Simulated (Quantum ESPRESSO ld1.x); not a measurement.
Question: All-electron atom: the californium ion Cf68+ in [Ar] 3d10 4s2. Calculated with ld1.x of Quantum ESPRESSO 7.5: scalar-relativistic Kohn-Sham, revPBE, spin-unpolarised, spherical densities, point nucleus. Some entries of the table are withheld. Estimate them.

| orbital | occ. | eigenvalue (eV) | r(max) (bohr) |
|---|---|---|---|
| 1s | 2 | -140367 | (1) |
| 2s | 2 | (2) | 0.04355 |
| 2p | 6 | -25514.5 | 0.03800 |
| 3s | 2 | (3) | (4) |
| 3p | 6 | -9539.00 | (5) |
| 3d | 10 | -8523.93 | 0.1035 |
| 4s | 2 | (6) | 0.2575 |

Answer: 
(1) 1s r(max) (bohr): 0.007182
(2) 2s eigenvalue (eV): -30476.1
(3) 3s eigenvalue (eV): -10915.5
(4) 3s r(max) (bohr): 0.1228
(5) 3p r(max) (bohr): 0.1268
(6) 4s eigenvalue (eV): -5426.49

Time and hardware: the run behind this took 0.68 s of wall time on one thread of Intel Xeon at 2.6 GHz. The host was shared, so the time is rough.
